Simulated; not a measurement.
All-electron atom: Cu+ in [Ne] 3s2 3p4 3d10 4d2 (not the ground configuration). All-electron calculation, scalar-relativistic Kohn-Sham, PBEsol, spin-unpolarised, spherical densities, finite nucleus; Fermi nuclear charge, rms radius 3.8823 fm. Program: a radial shooting solver on a logarithmic mesh with Libxc functionals.

Normalised radial functions P(r) = r R(r), r in bohr:

```
   r/bohr * 1s, o 3s, + 4p (the largest magnitude, 3.93, reaches the edge; | marks zero, & curves that meet)
 0.005432                             +o        *
 0.006273                             +o          *
 0.007245                             + o          *
 0.008367                             + o           *
 0.009662                             + o             *
  0.01116                             + o               *
  0.01289                             + o                *
  0.01488                             + o                  *
  0.01719                             +  o                  *
  0.01985                             +  o                    *
  0.02293                             +  o                     *
  0.02627                             +  o                      *
  0.03033                             +  o                       *
  0.03503                             +  o                       *
  0.04046                             + o                        *
  0.04672                             |+o                       *
  0.05396                             |&                      *
  0.06232                             |&                    *
  0.07197                             o+                 *
  0.08312                            o|+              *
  0.09599                           o |+           *
   0.1109                          o  |+        *
    0.128                         o   |+     *
   0.1479                        o    |+   *
   0.1694                        o    |+ *
   0.1956                         o   |+*
   0.2259                          o  +*
   0.2609                            o&
   0.3013                            +*o
    0.348                            +*  o
   0.4019                           + *     o
   0.4642                           + *       o
   0.5361                           + *        o
   0.6191                           + *        o
    0.715                            +*        o
   0.8257                            +*       o
   0.9536                             &     o
    1.093                             *+  o
    1.262                             * +o
    1.457                             * o+
    1.683                             *o  +
    1.944                             &   +
    2.245                             &    +
    2.592                             &   +
    2.994                             &   +
    3.457                             &  +
    3.993                             & +
    4.611                             & +
    5.325                             &+
    6.101                             &+
    7.046                             &
    8.138                             &
    9.398                             &
    10.85                             &
    12.53                             &
    14.48                             &
```

1s: eigenvalue -8886.2 eV, 0 radial nodes, <r> = 0.0522 bohr, 90 % of the charge inside 0.0932 bohr. 3s: eigenvalue -148.12 eV, 2 radial nodes at r = 0.0677, 0.288 bohr, <r> = 0.705 bohr, 90 % of the charge inside 1.05 bohr. 4p (empty): eigenvalue -13.968 eV, 2 radial nodes at r = 0.253, 0.921 bohr, <r> = 2.63 bohr, 90 % of the charge inside 3.97 bohr.

Time and hardware: the run behind this took 0.13 s of wall time on one thread (processor not recorded).
